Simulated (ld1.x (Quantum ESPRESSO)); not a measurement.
Po: one change to a TM potential, before and after

| Quantity | Value |
| --- | --- |
| Element | Po |
| Generator | ld1.x (Quantum ESPRESSO) 7.5 |
| Type | norm-conserving Troullier–Martins (Kleinman–Bylander form) |
| Functional | PBEsol |
| Relativity | scalar-relativistic |
| Frozen core | [Xe] 4f14 5d10 |
| Valence charge | 6 |
| Reference configuration | 6s2 6p3.5 (charge +0.5) |
| Partial waves | 6s (bound): rc 1.90 bohr; 6d channel at -0.1 Ry: rc 2.50 bohr; 6p (bound): rc 2.35 bohr |
| Local potential | the p channel |
| Core correction | none |

All-electron outer shells of the reference configuration (PBEsol, scalar-relativistic, ld1.x):

| shell | level (eV) | outermost node (bohr) | outermost maximum (bohr) |
| --- | --- | --- | --- |
| 5d | -37.31 | 0.50 | 0.99 |
| 6s | -20.88 | 0.96 | 1.79 |
| 6p | -9.21 | 1.11 | 2.27 |

Change: all radii scaled by about 1.18 (s 2.24, p 2.76, d 2.94 bohr).

Cutoffs: the cutoffs (Ry, on a coarse ladder) from which the occupation-weighted sum of valence levels, in a spherical-Bessel basis at the reference potential, stays within 10 and 1 mRy of its value at 400 Ry; they do not see the model core or the augmentation charge, which bear on the density cutoff. Errors are all-electron minus pseudo energies relative to the spin-unpolarised reference configuration.

Q: How do hardness, ghosts and transferability respond?

A: The potential gets softer (30 Ry and 50 Ry → 25 Ry and 40 Ry); of the 7 tests that both files solve, the error grows in 3 and shrinks in 0 by more than 15 % and 0.3 meV (median size 4.3 → 4.6 meV); neither file shows a bound ghost. A larger radius leaves more room for a smooth pseudo-wave, so fewer plane waves are needed. More of the atom is replaced by a form fitted at one configuration, so other configurations suffer.

| quantity | base | changed |
| --- | --- | --- |
| cutoff, loose | 30 Ry | 25 Ry |
| cutoff, tight | 50 Ry | 40 Ry |
| loose cutoff by channel (10 mRy a level) | s 25 Ry, p 10 Ry | s 18 Ry, p 8 Ry |
| bound ghosts | none | none |
| error for 6s2 6p4, meV [ΔE -3.70 eV] | +1.2 | +1.6 |
| error for 6s2 6p3, meV [ΔE 5.55 eV] | -3.6 | -3.2 |
| error for 6s2 6p2, meV [ΔE 22.60 eV] | -23 | -20 |
| error for 6s1 6p5, meV [ΔE 7.79 eV] | +4.3 | +4.6 |
| error for 6s0 6p6, meV [ΔE 19.61 eV] | +26 | +25 |
| error for 6s2 6p0, meV [ΔE 82.78 eV] | -64 | -78 |
| error for 6s2 6p4.3, meV [ΔE -5.09 eV] | +1.2 | +2.1 |

Of two timed runs behind this, the shorter took 4.2 s of wall time and the longer 6.5 s, on one thread (processor not recorded).
